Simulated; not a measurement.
`F[SiH](Cl)O[SiH3]` + H₂Se → `F[SiH]([SeH])O[SiH3]` + HCl at 600 K and 1 bar (ligand exchange at the Si–Cl bond).

Isolated molecules relaxed with PBE0-D4/def2-TZVP; ΔE leaves out vibrations. CCSD(T)/CBS adds triple-zeta CCSD(T) − MP2 to the extrapolated MP2 energy (def2 sets, frozen cores). This one scheme is used for every species. For Se outer-core shells are correlated without core-valence functions, which leaves a few kJ/mol of doubt a bond. Scalar relativity is left out up to krypton. One conformer a species, not always the lowest.

```
               species  CCSD(T)/CBS energy (Eh)  H − E (kJ/mol)  S (J/(mol·K))
   `F[SiH](Cl)O[SiH3]`              -1215.52253           178.1          475.1
                  H₂Se              -2401.89790            57.0          244.8
`F[SiH]([SeH])O[SiH3]`              -3157.02257           202.8          507.6
                   HCl               -460.38127            35.4          207.2
```

H − E and S are ideal-gas, rigid-rotor, harmonic terms from PBE0-D4/def2-TZVP, for one conformer and one mirror image of each species. 1 Eh = 2625.50 kJ/mol, R = 8.31446 J/(mol·K).

Task: By hand: ΔE, ΔH, ΔS and ΔG.

Result: ΔE = (-3157.02257) + (-460.38127) − (-1215.52253) − (-2401.89790) = 0.01659 Eh = 43.6 kJ/mol. Δ(H − E) = 202.8 + 35.4 − 178.1 − 57.0 = 3.1, so ΔH = 46.7 kJ/mol. ΔS = 507.6 + 207.2 − 475.1 − 244.8 = -5.1 J/(mol·K). ΔG = 46.7 − 600 × (-5.1)/1000 = 49.8 kJ/mol.

Task: By hand: the equilibrium constant, and the temperature at which ΔG would vanish if ΔH and ΔS stayed fixed.

Result: log₁₀ K = −ΔG/(RT ln 10) = -4.3. ΔH and −TΔS have one sign here, so there is no such temperature. One of them is within its doubt of zero, so this could turn.

The number of gas molecules stays the same, so ΔS is small and ΔH decides. A doubt of 5 kJ/mol in ΔE shifts log₁₀ K by 0.4 here. Other conformers and mirror images would add mixing entropy, several J/(mol·K) or more a flexible species. Modes under 60 cm⁻¹, often nearly free rotors, make the harmonic entropy too high. These are equilibria of isolated gas molecules and say nothing of rates. Largest T1 diagnostic: 0.011 (customary marks: 0.02 for closed shells, 0.045 for open ones).

Wall-clock times of runs on species here (2 to 10 atoms): PBE0-D4/def2-TZVP relaxation (4 runs), 0.65 s to 2.9 min each; PBE0-D4/def2-TZVP vibrational analysis (4 runs), 1.5 s to 2.3 min each. They ran on 2 to 4 threads of AMD EPYC 7R13 or Arm Neoverse V2 (where recorded). Some hosts were shared, so the times are rough. The program was a development build.
